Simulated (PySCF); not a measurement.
The aim was a calculation of C₂HCl₂ (SMILES Cl/[C]=C/Cl), doublet, at a GFN2-xTB geometry with MN15/cc-pVDZ in PySCF.

PySCF was given this input:
```python
from pyscf import gto, scf, dft

mol = gto.M(
    atom='''
Cl    2.160048    0.000553    0.036451
C     0.535451   -0.221350    0.000507
C    -0.541119    0.508017    0.010437
Cl   -2.123265   -0.195544   -0.043340
H    -0.591308    1.594847    0.051443
''',
    basis='cc-pvdz',
    charge=1,
    spin=1,
    verbose=3,
)

mf = dft.UKS(mol)
mf.xc = 'mn15'
mf.kernel()
mf.analyze()
```

The log (banner, timings and long lists left out):

```
Traceback (most recent call last):
  File "input.py", line 3, in <module>
  File "site-packages/pyscf/gto/mole.py", line 119, in M
  File "site-packages/pyscf/gto/mole.py", line 2604, in build
  File "site-packages/pyscf/gto/mole.py", line 2392, in nelec
RuntimeError: Electron number 46 and spin 1 are not consistent
Note mol.spin = 2S = Nalpha - Nbeta, not 2S+1
```

Q: Find the mistake and give the fix.

A: The charge was typed as 1. The run stops with an error: `RuntimeError: Electron number 46 and spin 1 are not consistent`. Mend: charge=0.
```diff
     basis='cc-pvdz',
-    charge=1,
+    charge=0,
     spin=1,
```
The mended run converges to -996.78149 Eh.
